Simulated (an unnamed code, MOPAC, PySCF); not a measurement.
Torsion C1–O2–Ge3–N4 in CH5GeNO (SMILES C[O][Ge][NH2]); at each angle all else is relaxed with GFN2-xTB, and the levels are single points there.
Geometry at 180° (charge 0, multiplicity 1):
```xyz
9

C     -1.71086    -0.07350     0.28714
O     -0.36775     0.19999     0.00275
Ge     1.11348     0.01286     1.03115
N      2.17246     0.62969    -0.29473
H     -2.29726     0.84328     0.17444
H     -1.85957    -0.45799     1.30102
H     -2.08641    -0.81562    -0.42371
H      3.17274     0.74363    -0.26150
H      1.81018     0.91143    -1.19337
```

On the grid 0° to 330°, 300° is the highest and 180° the lowest point at MP2/CBS(cc-pVTZ, cc-pVQZ) + ΔCCSD(T)/cc-pVTZ.

Cores are frozen in the correlated methods. Filled d and f shells under p-block atoms count as core. CBS(a, b) extrapolates the correlation energy as X⁻³ and adds the Hartree–Fock energy of set b. Rows in 3-21G, 6-31G*, STO-3G carry no dispersion term and start afresh at each structure (6-31G* with six Cartesian d functions); the Pople sets are all-electron and without relativity. MP2/6-31G* freezes PySCF's default core, which leaves 3d correlated. The state reached by PM3, PM6, PM7 isn't checked; PM7 holds dispersion and hydrogen-bond terms.

Run with the unnamed code with Gaussian orbitals; MOPAC for PM3, PM6, PM7 (differences of heats of formation); PySCF for 3-21G rows, 6-31G* rows, STO-3G rows, the dispersion terms.

Other levels give for the energy at 300° less that at 180°: PBE/def2-TZVPP 6.76; B3LYP/def2-TZVPP 6.19; B3LYP-D3(BJ)/def2-TZVPP 6.27; wB97M-V/def2-TZVPP 6.57; MP2/CBS(cc-pVTZ, cc-pVQZ) + ΔCCSD(T)/cc-pVTZ 6.54 kcal/mol.

Common cheap choices:

| level | energy at 300° less that at 180° (kcal/mol) | less 6.54 (MP2/CBS(cc-pVTZ, cc-pVQZ) + ΔCCSD(T)/cc-pVTZ) |
|---|---|---|
| PM3 | 4.99 | -1.55 |
| PM6 | -1.09 | -7.63 |
| PM7 | -3.36 | -9.90 |
| HF/STO-3G | 13.65 | 7.10 |
| HF/6-31G* | 6.35 | -0.19 |
| BP86/6-31G* | 7.51 | 0.97 |
| B3LYP/3-21G | 3.75 | -2.79 |
| MP2/6-31G* | 8.02 | 1.48 |
